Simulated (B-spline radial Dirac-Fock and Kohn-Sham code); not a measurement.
**How the binding energies of U⁷⁰⁺ add up**

System: the U⁷⁰⁺ ion, [Ar] 3d4; nuclear rms radius 5.8571 fm (A = 238).

The run's input, task.json:

```json
{"items": [{
  "Z": 92,
  "q": 70,
  "cfg": [[1, 0, 2], [2, 0, 2], [2, 1, 6], [3, 0, 2], [3, 1, 6], [3, 2, 4]],
  "A": 238,
  "rrms": 5.8571,
  "do": ["binding"]
}]}
```

Run with: `python xray_run.py task.json out`

The computed values come from a radial finite-basis atomic code: Dirac-Fock energy differences between relaxed states, corrected for Breit and QED terms. Electron correlation is not included. Energies are counted from the vacuum level.

All terms are in eV, carry their sign (relaxation lowers the binding energy) and add up to the binding energy; ⟨r⟩ is the mean radius of the orbital in the initial state.

```tsv
subshell	−ε (Koopmans)	relaxation	Gaunt	retardation	self-energy	vacuum polarisation	binding energy	⟨r⟩ (bohr)
K	121927.5	-47.83	-531.36	51.16	-341.82	85.24	121142.8	0.014
L1	27261.2	-13.61	-65.27	4.94	-56.74	13.60	27144.2	0.056
L2	26493.1	-17.66	-106.77	9.21	-5.29	1.63	26374.2	0.046
L3	22615.5	-13.53	-66.92	15.47	-5.55	-0.36	22544.6	0.056
M1	10388.2	-1.93	-15.75	1.50	-14.69	3.49	10360.9	0.141
M2	10064.6	-2.47	-25.37	2.29	-1.94	0.50	10037.6	0.132
M3	9069.5	-1.79	-16.18	4.16	-1.83	-0.09	9053.8	0.148
M4,5	8537.4	-2.47	-9.36	1.65	0.30	-0.10	8527.4	0.131
```

For the deepest level, K (1s), the Breit terms make up -0.396 % of the binding energy, QED -0.212 % and orbital relaxation -0.039 %.

Spin-orbit splittings: 2p 3829.6 eV, 3p 983.9 eV.

Going to the tabulated ground configuration of the next ion removes an electron from M4,5 (3d), computed at 8527.4 eV. NIST lists 8650 ± 60 eV as the ionisation energy of this species (theoretical), +122.59 eV from the computed value. Where a p, d or f shell is open in either ion the computed value averages over both j values and all terms, while the table refers to the lowest levels; that difference holds spin-orbit splitting (largest in heavy or highly charged ions), term energies where several electrons share open shells, and correlation, and it can reach 10 % or more.
